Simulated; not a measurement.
Input for the program:
Input:
```yaml
crystal:
  periodic: [false, false, false]
  atoms:
    - {symbol: C, position_ang: [-0.00000000, -0.00000000, -0.47996454]}
    - {symbol: C, position_ang: [0.00000000, 0.00000000, 0.74605881]}
    - {symbol: H, position_ang: [-0.00000000, -0.00000000, -1.59656562]}
basis:
  gaussian:
    orbitals: cc-pVTZ
total_charge: -1
magnetization: {spin_polarized: false}
correlation: {method: mp2}
```

Question: What is the computed MP2 correlation energy (MP2/cc-pVTZ)?

Answer: -0.3106 Eh

Question: What is the computed number of basis functions (MP2/cc-pVTZ)?

Answer: 74

Question: Give the total energy at the level MP2/cc-pVTZ.

Answer: -76.533972 Ha

The two carbon 1s cores are not correlated. The acetylide anion is well bound, but cc-pVTZ lacks the diffuse functions that anions need for accurate energies.
